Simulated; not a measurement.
Results of a calculation; reference values are marked as such.
Charge is removed step by step from the 7s level of neutral flerovium, starting from [Rn] 5f14 6d10 7s2 7p2. Code: a radial shooting solver on a logarithmic mesh with Libxc functionals. Model: scalar-relativistic Kohn-Sham, r2SCAN, spin-unpolarised, spherical densities, finite nucleus; meta-GGA in the generalised Kohn-Sham scheme; Fermi nuclear charge, rms radius 6.1 fm (estimated from 0.836 A^(1/3) + 0.57 fm).

removed (e)  E - E(0) (eV)  eigenvalue (eV)  E minus straight line (eV)
0                    0.000          -16.035                       0.000
0.25                 4.254          -18.038                      -0.787
0.5                  9.019          -20.132                      -1.063
0.75                14.317          -22.297                      -0.805
1                   20.164          -24.519                       0.000

Removing the whole electron costs 20.164 eV by Delta-SCF, against 16.035 eV from minus the eigenvalue at the starting occupation. Slater's transition state (half an electron removed) gives 20.132 eV. Integrating minus the eigenvalue over the occupation (Janak's theorem) gives 20.180 eV. In this scalar-relativistic scheme the density is built from large components alone, so the theorem holds only approximately. The mean slope of the eigenvalue, de/dn, is 8.48 eV per electron.

Run times: 5 timed runs behind this took 0.23 s of wall time each, on one thread (processor not recorded).
